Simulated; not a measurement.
Reactions of `[SH][Sn]([SH])([Cl])[Cl]`.

Calculated with an electronic-structure code (gas phase, PBE0-D4/def2-TZVP geometries, no zero-point term in ΔE). CBS: MP2 limit from def2 TZ/QZ plus the TZ coupled-cluster correction, frozen cores. This one scheme is used for every species, atoms too. Functionals use def2-TZVPP. No spin–orbit coupling; open shells (•) take unrestricted orbitals. Spin–orbit coupling would lower the free atoms: a little for Cl, S; strongly for Sn. def2 core potentials past Kr. Bonds to Sn are less sure, by a few kJ/mol each and by 10 to 20 or more in all where they break to atoms, as the def2 sets lack core-valence functions. One conformer a species, not always the lowest. Close contacts that the SMILES don't draw, and that count in the energies: S···Al 2.50 Å in `[CH3][AlH][CH2]S`.

```json
{"reaction": "`[SH][Sn]([SH])([Cl])[Cl]` + H₂S → `[SH][Sn]([SH])([SH])[Cl]` + HCl", "CCSD(T)/CBS(def2) (kJ/mol)": "22"}
{"reaction": "`[SH][Sn]([SH])([Cl])[Cl]` + `[CH3][AlH][CH3]` → `[SH][SnH]([Cl])[Cl]` + `[CH3][AlH][CH2]S`", "CCSD(T)/CBS(def2) (kJ/mol)": "102"}
{"reaction": "`[SH][Sn]([SH])([Cl])[Cl]` → Cl₂ + `[SH][Sn][SH]`", "CCSD(T)/CBS(def2) (kJ/mol)": "325"}
{"reaction": "`[SH][Sn]([SH])([Cl])[Cl]` + `S[SiH]1C=C1` → `[SH][Sn]([SH])([SH])[Cl]` + `Cl[SiH]1C=C1`", "CCSD(T)/CBS(def2) (kJ/mol)": "?"}
{"reaction": "`[SH][Sn]([SH])([Cl])[Cl]` → 2 Cl• + 2 H• + 2 S• + Sn•", "CCSD(T)/CBS(def2) (kJ/mol)": "?"}
{"reaction": "`[SH][Sn]([SH])([Cl])[Cl]` + HCl → `[SH][Sn]([Cl])([Cl])[Cl]` + H₂S", "CCSD(T)/CBS(def2) (kJ/mol)": "-18"}
{"reaction": "`[SH][Sn]([SH])([Cl])[Cl]` + CH₃OH → `C[O][Sn]([SH])([Cl])[Cl]` + H₂S", "CCSD(T)/CBS(def2) (kJ/mol)": "?"}
{"reaction": "`[SH][Sn]([SH])([Cl])[Cl]` + `C[N](C)[AlH][Cl]` → `[SH][Sn]([Cl])([Cl])[Cl]` + `C[N](C)[AlH][SH]`", "CCSD(T)/CBS(def2) (kJ/mol)": "38"}
{"reaction": "`[SH][Sn]([SH])([Cl])[Cl]` + `CCCC` → `[SH][SnH]([Cl])[Cl]` + `CCCCS`", "CCSD(T)/CBS(def2) (kJ/mol)": "115"}
{"reaction": "`[SH][Sn]([SH])([Cl])[Cl]` → `[SH]`• + `[SH][Sn]([Cl])[Cl]`•", "CCSD(T)/CBS(def2) (kJ/mol)": "302"}
```

Question: Fill in the missing values. (Estimate.)

Answer: The calculation gave: `[SH][Sn]([SH])([Cl])[Cl]` + `S[SiH]1C=C1` → `[SH][Sn]([SH])([SH])[Cl]` + `Cl[SiH]1C=C1`: -16.1 kJ/mol; `[SH][Sn]([SH])([Cl])[Cl]` → 2 Cl• + 2 H• + 2 S• + Sn•: +1945.0 kJ/mol; `[SH][Sn]([SH])([Cl])[Cl]` + CH₃OH → `C[O][Sn]([SH])([Cl])[Cl]` + H₂S: +36.4 kJ/mol.

Largest T1 diagnostic: 0.016, for `[SH][Sn]([Cl])[Cl]`•.

Wall-clock times of runs on species here (2 to 15 atoms): PBE0-D4/def2-TZVPP single point (20 runs), 0.2 to 16 s each on 2 to 4 threads, plus one NVIDIA H100 GPU for 2 of the runs; PBE0-D4/def2-TZVP relaxation (20 runs), 0.6 s to 4.2 min each on 2 to 4 threads, plus one NVIDIA H100 GPU for 3 of the runs; CCSD(T)/def2-TZVPP single point (20 runs), 0.25 s to 18 min each on 2 to 4 threads, plus one NVIDIA H100 GPU for 5 of the runs; PBE0-D4/def2-TZVP vibrational analysis (17 runs), 1.5 s to 6.3 min each on 2 to 4 threads, plus one NVIDIA H100 GPU for one of the runs. They ran on various AMD EPYC, Arm Neoverse and Intel Xeon processors (where recorded). Some hosts and some GPUs were shared, and the program was a development build.
